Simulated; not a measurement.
Ionisation ladder of uranium, from U XLV to U LXVI. Each ion is in the ground configuration listed by NIST, and IE = E(next ion) - E(this ion). All-electron calculation, scalar-relativistic Kohn-Sham, r2SCAN, spin-polarised, spherical densities, finite nucleus; open shells are filled with parallel spins first (spin-orbit coupling, left out, can overturn this in heavy ions); meta-GGA in the generalised Kohn-Sham scheme; Fermi nuclear charge, rms radius 5.8571 fm. Program: a radial shooting solver on a logarithmic mesh with Libxc functionals.

\begin{tabular}{lrrrrrr}
species & configuration & IE, Delta-SCF (eV) & <r> HOMO (bohr) & IE, NIST (eV) & kind & error (eV) \\ \hline
U XLV & [Kr] 4d10 4f2 & 2134.1 & 0.300 & 2140 & theory & -5.9 \\
U XLVI & [Kr] 4d10 4f1 & 2208.3 & 0.297 & 2220 & theory & -11.7 \\
U XLVII & [Kr] 4d10 & 2605.7 & 0.319 & 2578 & theory & +27.7 \\
U XLVIII & [Kr] 4d9 & 2674.9 & 0.317 & 2646 & theory & +28.9 \\
U XLIX & [Kr] 4d8 & 2744.5 & 0.315 & 2718 & theory & +26.5 \\
U L & [Kr] 4d7 & 2814.1 & 0.313 & 2794 & theory & +20.1 \\
U LI & [Kr] 4d6 & 2883.9 & 0.312 & 2867 & theory & +16.9 \\
U LII & [Kr] 4d5 & 2979.6 & 0.309 & 2938 & theory & +41.6 \\
U LIII & [Kr] 4d4 & 3052.1 & 0.308 & 3073 & theory & -20.9 \\
U LIV & [Kr] 4d3 & 3124.7 & 0.306 & 3147 & theory & -22.3 \\
U LV & [Kr] 4d2 & 3197.5 & 0.304 & 3228 & theory & -30.5 \\
U LVI & [Kr] 4d1 & 3270.4 & 0.303 & 3301 & theory & -30.6 \\
U LVII & [Kr] & 3689.8 & 0.305 & 3602 & theory & +87.8 \\
U LVIII & [Ar] 3d10 4s2 4p5 & 3760.8 & 0.303 & 3675 & theory & +85.8 \\
U LIX & [Ar] 3d10 4s2 4p4 & 3829.6 & 0.302 & 3753 & theory & +76.6 \\
U LX & [Ar] 3d10 4s2 4p3 & 3927.9 & 0.301 & 3827 & theory & +100.9 \\
U LXI & [Ar] 3d10 4s2 4p2 & 4000.2 & 0.299 & 4214 & theory & -213.8 \\
U LXII & [Ar] 3d10 4s2 4p1 & 4070.3 & 0.298 & 4299 & theory & -228.7 \\
U LXIII & [Ar] 3d10 4s2 & 4528.1 & 0.286 & 4513 & theory & +15.1 \\
U LXIV & [Ar] 3d10 4s1 & 4612.8 & 0.285 & 4598 & semi-emp. & +14.8 \\
U LXV & [Ar] 3d10 & 7482.0 & 0.134 & 7393 & theory & +89.0 \\
U LXVI & [Ar] 3d9 & 7648.6 & 0.133 & 7550 & theory & +98.6 \\
\end{tabular}

Reference values: NIST Atomic Spectra Database (exp. = measured, semi-emp. = semi-empirical, theory = theoretical value adopted there). The ionisation energy per charge of the ion left behind rises most, in proportion, at U LXV ([Ar] 3d10), from 72.075 to 115.11 eV. Open shells are spherical and high-spin; term and fine-structure splittings are not resolved. Spin-orbit splitting is averaged out at the scalar-relativistic level.

Time and hardware: 23 timed runs behind this took 0.12 to 0.17 s of wall time each (median 0.15 s), on one thread (processor not recorded).
